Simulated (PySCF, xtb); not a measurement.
C₃H₉BClN, SMILES CB(Cl)N(C)C.

Geometry: B3LYP-D3(BJ)/def2-SVP. One conformer was computed; it need not be the lowest.

The numbers are results of C-PCM-PBE0/def2-SVP in PySCF, not measurements.

The values are the electrostatic part of the solvation free energy, E(continuum) − E(gas) at the gas-phase geometry, in a cavity of scaled van der Waals radii (PySCF's table); cavitation and dispersion terms are not included. In vacuum the orbital gap is 7.91 eV. The dipole moment in vacuum is 2.68 D.

Computed values in water (ε = 78.36), ethanol (ε = 24.85), tetrahydrofuran (ε = 7.43):
```csv
solvent,ε,ΔG(elec) (kcal/mol),dipole (D),gap (eV)
water,78.36,-2.5,3.51,7.81
ethanol,24.85,-2.4,3.48,7.81
tetrahydrofuran,7.43,-2.2,3.38,7.82
```

For comparison, GFN2-xTB/ALPB(water) (xtb, at the GFN2-xTB geometry, all terms of that model) gives -3.0 kcal/mol.
